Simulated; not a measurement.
Consider the ligand exchange at the Si–N bond: `CO[SiH2]N[SiH2]Cl` + `CN[SiH2]Cl` → `CN([SiH2]Cl)[SiH2]Cl` + `CO[SiH2]N`.

Computed with an electronic-structure code on PBE0-D4/def2-TZVP structures; ΔE is electronic, products minus reactants. CCSD(T)/CBS is the MP2 limit (def2-TZVPP, def2-QZVPP) plus CCSD(T) − MP2 in def2-TZVPP, frozen cores. This one scheme is used for every species. DFT in def2-TZVPP. B3LYP here is the variant with VWN-RPA as its local correlation; programs differ in this. One conformer a species, not always the lowest.

`CO[SiH2]N[SiH2]Cl`:

```xyz
14

C    -2.150   -0.003    0.440
O    -1.070    0.641    1.080
Si    0.383   -0.065    1.334
N     1.149   -0.597   -0.123
Si    1.620    0.372   -1.450
Cl    0.156    0.496   -2.904
H    -2.423   -0.933    0.952
H    -3.009    0.669    0.463
H    -1.913   -0.230   -0.605
H     0.248   -1.286    2.174
H     1.186    0.991    1.985
H     1.168   -1.597   -0.266
H     1.852    1.744   -0.953
H     2.802   -0.203   -2.128
```

`CN[SiH2]Cl`:

Cartesian coordinates in Å:
```
C -0.519 1.092 0.729
N -0.107 -0.292 0.605
Si 0.336 -1.018 -0.864
Cl 2.121 -0.333 -1.669
H 0.319 1.777 0.898
H -1.235 1.213 1.546
H -1.021 1.405 -0.190
H 0.282 -0.675 1.452
H 0.513 -2.467 -0.625
H -0.689 -0.701 -1.882
```

`CN([SiH2]Cl)[SiH2]Cl`:

Cartesian coordinates in Å:
```
C -0.022 -0.847 -1.254
N 0.043 -0.025 -0.041
Si 0.139 1.676 -0.222
Cl -1.649 2.487 -0.856
Si -0.103 -0.825 1.470
Cl 1.550 -2.002 1.830
H 0.551 -1.768 -1.128
H 0.410 -0.310 -2.103
H -1.053 -1.109 -1.510
H 0.465 2.278 1.087
H 1.119 2.007 -1.280
H -1.253 -1.756 1.469
H -0.197 0.194 2.536
```

`CO[SiH2]N`:

```xyz
11

C     1.299    0.219   -1.122
O     0.967   -0.648   -0.066
Si   -0.194   -0.293    1.044
N    -1.782   -0.107    0.450
H     0.464    0.335   -1.823
H     1.584    1.213   -0.755
H     2.148   -0.203   -1.662
H     0.132    1.008    1.690
H    -0.136   -1.444    1.970
H    -2.157    0.789    0.193
H    -2.326   -0.868    0.082
```

```tsv
level	ΔE (kJ/mol)	difference from CCSD(T)/CBS
PBE0-D4	7.9	2.0
B3LYP-D4	8.5	2.6
ωB97X-V	7.8	1.9
ωB97M-V	6.9	1.0
PBE0	9.2	3.3
B3LYP	11.1	5.2
MP2/def2-TZVPP	3.8	-2.1
SCS-MP2/def2-TZVPP	5.8	-0.1
HF/CBS(def2)	13.9	8.0
MP2/CBS(def2)	3.9	-2.0
CCSD(T)/CBS	5.9	0
```

Largest T1 diagnostic among the species: 0.011.

In def2-TZVPP, CCSD(T) changes the Hartree–Fock value by −8.1 kJ/mol (the triples alone add −1.3 kJ/mol) and MP2 changes it by −10.1 kJ/mol.

CCSD(T)/CBS has its own doubt, a few kJ/mol and more with outer-core shells, so smaller differences from it don't rank the levels.

Wall-clock times of runs on species here (10 to 14 atoms): PBE0-D4/def2-TZVPP single point (4 runs), 3 to 3.6 s each on 2 threads, plus one NVIDIA H100 GPU for 2 of the runs; MP2/def2-QZVPP single point (3 runs), 4.7 to 24 s each on 2 threads, plus one NVIDIA H100 GPU for 2 of the runs; wB97M-V/def2-TZVPP single point (4 runs), 3.9 to 13 s each on 2 threads, plus one NVIDIA H100 GPU for 2 of the runs; CCSD(T)/def2-TZVPP single point (4 runs), 3.9 to 95 s each on 2 threads, plus one NVIDIA H100 GPU for 3 of the runs; CCSD(T)/def2-QZVPP single point, 20 s on one NVIDIA H100 GPU, with 2 threads; PBE0-D4/def2-TZVP vibrational analysis, 2.5 min on 2 threads. The processor was AMD EPYC 7R13 (where recorded). Some hosts and some GPUs were shared, so the times are rough. The program was a development build.
